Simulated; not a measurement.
Computed with an electronic-structure code on PBE0-D4/def2-TZVP structures; ΔE is electronic, products minus reactants. CCSD(T)/CBS is the MP2 limit (def2-TZVPP, def2-QZVPP) plus CCSD(T) − MP2 in def2-TZVPP, frozen cores. Functionals use def2-TZVPP. HSE06 is defined as in plane-wave codes. Each species was taken in one conformer, which may not be the lowest. Close contacts that the SMILES don't draw, and that count in the energies: B···O 1.69 Å in `OC[BH][AlH][SH]`; O···B 1.68 Å in `BCO`.

Reaction (formal exchange of groups at the Al–B bond): `OC[BH][AlH][SH]` + `CCC` → `C[CH](C)[AlH][SH]` + `BCO`

CCSD(T)/CBS gives -0.06 eV.

Problem. Another level gave -0.03 eV. Which?
A. r2SCAN-D4/def2-TZVPP
B. HSE06-D4/def2-TZVPP
C. ωB97M-V/def2-TZVPP
D. LDA (SPW92)/def2-TZVPP

Solution. A. r2SCAN-D4 -0.03, ωB97M-V -0.08, HSE06-D4 0.01, LDA (SPW92) 0.06 eV.

Largest T1 diagnostic among the species: 0.013.

Leaving LDA and LC-ωPBE aside and taking each functional with its dispersion term where it has one, the values, not all of them listed here, spread over 0.13 eV, from BHLYP-D4 to PBE-D4. From BLYP to BHLYP (50 % exact exchange), in def2-TZVPP and without D4, ΔE moves by −0.05 eV.

CCSD(T)/CBS has its own doubt, a few kJ/mol and more with outer-core shells, so smaller differences from it don't rank the levels.

Wall-clock times of runs on species here (8 to 14 atoms): PBE-D4/def2-TZVPP single point (4 runs), 1.5 to 4 s each; PBE0-D4/def2-TZVP vibrational analysis (4 runs), 49 s to 4.6 min each. They ran on 2 to 4 threads of various AMD EPYC and Arm Neoverse processors (where recorded). Some hosts were shared, so the times are rough. The program was a development build.
